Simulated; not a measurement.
Values are calculated unless marked as measured or tabulated.
Species: Po31+. Configuration: [Kr] 4d10 4f7 (the NIST ground configuration).

Level of theory: scalar-relativistic Kohn-Sham, PBE, spin-unpolarised, spherical densities, point nucleus (a radial shooting solver on a logarithmic mesh with Libxc functionals).

Energy parts (hartree):
part                       energy
total                 -21710.3897
kinetic                24789.9023
electron-nucleus      -52243.0258
Hartree                 6103.0213
exchange-correlation    -360.2876

Orbitals (lengths in bohr, moments of r in powers of bohr):
orbital  occ.  eigenvalue (hartree)      <r^2>
1s          2             -3467.685  0.0003351
2s          2             -657.9304   0.005069
2p          6             -566.8058   0.004358
3s          2             -188.9699    0.03238
3p          6             -163.0017    0.03371
3d         10             -137.5028    0.02788
4s          2             -71.15355     0.1444
4p          6             -62.26773     0.1616
4d         10             -52.45984     0.1702
4f          7             -42.08384     0.1577

The highest occupied level is 4f at -1145.2 eV. Summed over all electrons, <r^2> = 4.647 bohr^2, which gives a Langevin (diamagnetic) susceptibility term of -3.68 x 10^-6 cm^3/mol.

Cost: the run behind this took 0.11 s on one thread (processor not recorded).
